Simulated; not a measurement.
Task: All-electron calculation, scalar-relativistic Kohn-Sham, PBE, spin-polarised, spherical densities, finite nucleus; open shells are filled with parallel spins first (spin-orbit coupling, left out, can overturn this in heavy ions); Fermi nuclear charge, rms radius of each element as measured or else 0.836 A^(1/3) + 0.57 fm. Program: a radial shooting solver on a logarithmic mesh with Libxc functionals. Response by self-consistent Sternheimer equations with the Hartree and adiabatic LDA kernel, the relativistic mass of each level held fixed and spin-orbit coupling left out. For heavy and open-shell atoms this level of theory can miss by tens of per cent. Rank Np, In, Hs+, Pr+, Pt+, Rn+, Co+ (NIST ground configurations) by static dipole polarisability, largest first.

Result: Np 146.9, Pr+ 96.69, In 80.74, Hs+ 28.38, Rn+ 22.65, Pt+ 16.32, Co+ 11.04 bohr^3.

Time and hardware: 7 timed runs behind this took 1.1 to 6.6 s of wall time each (median 3.6 s), on one thread (processor not recorded).
